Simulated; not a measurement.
Consider the cleavage of the Si–B bond: `OB[SiH3]` + `CC#CS` → `CC#CS[SiH3]` + `BO`.

Isolated molecules relaxed with PBE0-D4/def2-TZVP; ΔE leaves out vibrations. CCSD(T)/CBS adds triple-zeta CCSD(T) − MP2 to the extrapolated MP2 energy (def2 sets, frozen cores). This one scheme is used for every species. Functionals use def2-TZVPP. Each species was taken in one conformer, which may not be the lowest.

`OB[SiH3]`:

```xyz
8

O     0.166    1.131   -1.433
B    -0.387    0.719   -0.272
Si    0.314   -0.958    0.624
H    -0.229    1.935   -1.785
H    -1.288    1.359    0.210
H    -0.795   -1.944    0.779
H     0.796   -0.628    1.997
H     1.425   -1.613   -0.119
```

`CC#CS`:

Cartesian coordinates in Å:
```
C -0.144 1.467 0.209
C 0.108 0.048 0.069
C 0.311 -1.134 -0.055
S 0.726 -2.759 -0.158
H 0.794 2.006 0.369
H -0.803 1.679 1.055
H -0.607 1.872 -0.695
H -0.384 -3.180 -0.793
```

`CC#CS[SiH3]`:

Cartesian coordinates in Å:
```
C 1.994 -1.544 -0.159
C 0.627 -1.077 -0.257
C -0.512 -0.689 -0.340
S -2.115 -0.191 -0.472
Si -1.806 1.796 0.284
H 2.075 -2.390 0.530
H 2.647 -0.749 0.210
H 2.374 -1.862 -1.134
H -1.285 1.739 1.670
H -0.854 2.529 -0.584
H -3.144 2.439 0.253
```

`BO`:

Cartesian coordinates in Å:
```
B -0.372 0.189 -0.053
O 0.635 -0.378 0.639
H -1.306 0.586 0.580
H -0.317 0.283 -1.250
H 1.360 -0.679 0.084
```

CCSD(T)/CBS gives -0.86 eV.

(1) Another level gave -0.76 eV. Which?
A. B2PLYP/def2-TZVPP
B. PBE-D4/def2-TZVPP
C. MP2/def2-TZVPP
D. PBE0-D4/def2-TZVPP

Largest T1 diagnostic among the species: 0.014.

Answers

(1) B. PBE-D4 -0.76, B2PLYP -0.86, PBE0-D4 -0.81, MP2/def2-TZVPP -0.97 eV.

The D4 term adds −0.06 eV with B3LYP and −0.03 eV with PBE0; it sums over pairs of atoms, weighted by their polarisabilities, and B3LYP, whose exchange is more repulsive, gets the larger term. From PBE to PBE0 (25 % exact exchange), in def2-TZVPP and without D4, ΔE moves by −0.05 eV.

B3LYP here is the variant with VWN-RPA as its local correlation; programs differ in this.

CCSD(T)/CBS has its own doubt, a few kJ/mol and more with outer-core shells, so smaller differences from it don't rank the levels.

Wall times of runs on species here (5 to 11 atoms): PBE-D4/def2-TZVPP single point (4 runs), 0.75 to 2.8 s each on 2 to 4 threads; PBE0-D4/def2-TZVPP single point (4 runs), 0.65 to 3.2 s each on 2 to 4 threads; PBE0-D4/def2-TZVP relaxation (4 runs), 3.9 to 40 s each on 2 to 4 threads; CCSD(T)/def2-TZVPP single point (4 runs), 2.5 s to 2.3 min each on 2 to 4 threads; PBE0-D4/def2-TZVP vibrational analysis (3 runs), 13 to 94 s each on 2 threads. The processor was Arm Neoverse V1 (where recorded). Some hosts were shared, and the program was a development build.
